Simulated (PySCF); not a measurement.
# Zn2SiH6O3

The system: Zn2SiH6O3, a small molecule; neutral, singlet. The structure, one conformer, was relaxed in the gas phase by PBE0-D3(BJ)/def2-SVP. No frequency run checks that it is a minimum.

SMILES: [OH][Zn-]1[OH+][Zn-]([SiH3])[OH+]1

```xyz
12

O    -0.811    1.548   -3.719
Zn   -0.489    0.840   -2.100
O    -0.420    1.471   -0.281
Zn    0.080   -0.173    0.616
Si    0.629   -0.965    2.766
O    -0.050   -0.821   -1.208
H    -0.800    0.890   -4.421
H    -0.522    2.363    0.054
H     0.048   -2.318    3.055
H     2.113   -1.100    2.945
H     0.155   -0.060    3.865
H     0.105   -1.701   -1.555
```
Atom numbers follow the order of the file, from 1.

Shieldings: GIAO PBE0/pcSseg-1. Shifts are against computed references at the same level: H TMS (σ 31.27 ppm), Si TMS (σ 352.0 ppm). Core levels by delta-SCF with SCAN, pcX-2 on the ionised atom and pcseg-1 elsewhere, spin-free X2C (2p3/2 is the spin-free 2p value less a third of a first-order spin-orbit splitting); from the vacuum level, for chosen atoms.

(1) Give the NMR and core-level values of the distinct atoms.

(2) Which of O1, O3, O6 holds its core electrons tightest, and by how much against the loosest?

(3) By CAM-B3LYP/def2-SVPD (TDDFT singlets, Tamm-Dancoff triplets, ionisation by delta-SCF), where does absorption start, and what does vertical ionisation take?

Answers

(1) 
```csv
atoms,bonded to,σ (ppm),δ (ppm),core level (eV)
O1,1 Zn + 1 H,376.8,-,1s 536.84
Zn2,3 O,1607.4,-,-
O3,2 Zn + 1 H,344.1,-,1s 538.02
Zn4,2 O + 1 Si,1680.0,-,-
Si5,1 Zn + 3 H,492.2,-140.2,2p3/2 106.05
O6,2 Zn + 1 H,341.4,-,1s 537.99
H7,1 O,32.02,-0.75,-
H8,1 O,30.20,1.07,-
H9 H10 H11,1 Si,28.22,3.04,-
H12,1 O,30.37,0.89,-
```

Values are those of this one static structure, with the three H of a rotating XH3 group averaged; atoms that internal rotation interchanges would show their mean in an NMR spectrum.

(2) O3 (bonded to 2 Zn + 1 H), by 1.17 eV over O1 (bonded to 1 Zn + 1 H).

(3) The lowest singlet lies at 5.76 eV (f 0.026), the strongest of the first 6 at 6.12 eV (f 0.314), the lowest triplet at 5.15 eV; vertical ionisation takes 9.66 eV.

Timing: 3 timed runs behind this (inputs of 12 atoms) took 47 s to 5.4 min of wall time each, on one thread of Arm Neoverse V1. For example: PBE0/pcSseg-1 NMR shielding, 47 s; TDDFT CAM-B3LYP/def2-SVPD, 5.4 min. This isn't a like-for-like benchmark. The hosts were shared, so the times are rough.
